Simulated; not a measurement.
Initial-state core-level shifts of the uranium ion U+ when its valence configuration changes from [Rn] 5f3 7s2. Method: scalar-relativistic Kohn-Sham, PBE, spin-unpolarised, spherical densities, finite nucleus; Fermi nuclear charge, rms radius 5.8571 fm; computed with a radial shooting solver on a logarithmic mesh with Libxc functionals. Shifts are changes of the shell-averaged eigenvalues in eV (positive: less bound); the change of the density at the nucleus, which sets a Mossbauer isomer shift, is in e/bohr^3, on a base of 6.766e+06.

[
 {"valence": "5f2.5 6d0.5 7s2", "3d": "-2.510", "4s": "-2.491", "4p": "-2.485", "5s": "-2.445", "density at nucleus": "+58.4"},
 {"valence": "5f4 7s1", "3d": "+5.609", "4s": "+5.579", "4p": "+5.571", "5s": "+5.535", "density at nucleus": "-287.4"},
 {"valence": "5f5", "3d": "+9.446", "4s": "+9.412", "4p": "+9.402", "5s": "+9.379", "density at nucleus": "-496.2"},
 {"valence": "5f1 7s2 7p2", "3d": "-17.139", "4s": "-16.962", "4p": "-16.925", "5s": "-16.589", "density at nucleus": "+367.8"},
 {"valence": "5f3 7s1 7p1", "3d": "-1.353", "4s": "-1.355", "4p": "-1.355", "5s": "-1.352", "density at nucleus": "-181.1"},
 {"valence": "5f4 7p1", "3d": "+4.330", "4s": "+4.296", "4p": "+4.289", "5s": "+4.251", "density at nucleus": "-452.9"},
 {"valence": "5f2.5 7s2 7p0.5", "3d": "-3.962", "4s": "-3.934", "4p": "-3.928", "5s": "-3.880", "density at nucleus": "+81.7"},
 {"valence": "5f2 6d1 7s2", "3d": "-5.159", "4s": "-5.114", "4p": "-5.100", "5s": "-5.005", "density at nucleus": "+120.0"},
 {"valence": "5f2 7s2 7p1", "3d": "-8.160", "4s": "-8.094", "4p": "-8.079", "5s": "-7.961", "density at nucleus": "+170.9"}
]

Run times: 10 timed runs behind this took 0.22 to 0.27 s of wall time each (median 0.24 s), on one thread (processor not recorded).
